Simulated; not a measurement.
The einsteinium ion Es+, configuration [Rn] 5f9 6d2 7s1 (not the ground configuration). All-electron calculation, Dirac Kohn-Sham, PBE, spin-unpolarised, spherical densities, finite nucleus; open shells are shared between the two j in proportion to 2j + 1; Fermi nuclear charge, rms radius 5.85 fm (estimated from 0.836 A^(1/3) + 0.57 fm). Program: a radial shooting solver on a logarithmic mesh with Libxc functionals.

Unscreened Slater integrals over Kohn-Sham orbitals (eV). Large and small components are both included.

\begin{tabular}{lr}
integral & value \\ \hline
F0(6d5/2,6d5/2) & 9.2815 \\
F2(6d5/2,6d5/2) & 4.8014 \\
F4(6d5/2,6d5/2) & 3.1483 \\
F0(6d5/2,6d3/2) & 9.5677 \\
F2(6d5/2,6d3/2) & 4.9427 \\
G2(6d5/2,6d3/2) & 4.9278 \\
G4(6d5/2,6d3/2) & 3.2356 \\
F0(6d5/2,7s1/2) & 8.1039 \\
G2(6d5/2,7s1/2) & 3.3009 \\
F0(6d5/2,5f7/2) & 11.786 \\
F2(6d5/2,5f7/2) & 3.4286 \\
F4(6d5/2,5f7/2) & 1.7303 \\
G1(6d5/2,5f7/2) & 1.7044 \\
G3(6d5/2,5f7/2) & 1.3071 \\
G5(6d5/2,5f7/2) & 0.99225 \\
F0(6d3/2,6d3/2) & 9.8852 \\
F2(6d3/2,6d3/2) & 5.1273 \\
F0(6d3/2,7s1/2) & 8.2676 \\
G2(6d3/2,7s1/2) & 3.0811 \\
F0(6d3/2,5f7/2) & 12.449 \\
F2(6d3/2,5f7/2) & 3.8553 \\
G3(6d3/2,5f7/2) & 1.5675 \\
G5(6d3/2,5f7/2) & 1.1833 \\
F0(7s1/2,7s1/2) & 7.4375 \\
F0(7s1/2,5f7/2) & 9.4213 \\
G3(7s1/2,5f7/2) & 0.50161 \\
F0(5f7/2,5f7/2) & 22.790 \\
F2(5f7/2,5f7/2) & 11.313 \\
F4(5f7/2,5f7/2) & 7.3932 \\
F6(5f7/2,5f7/2) & 5.4317 \\
\end{tabular}

Run time: the run behind this needed 0.21 s of wall time on one thread (processor not recorded).
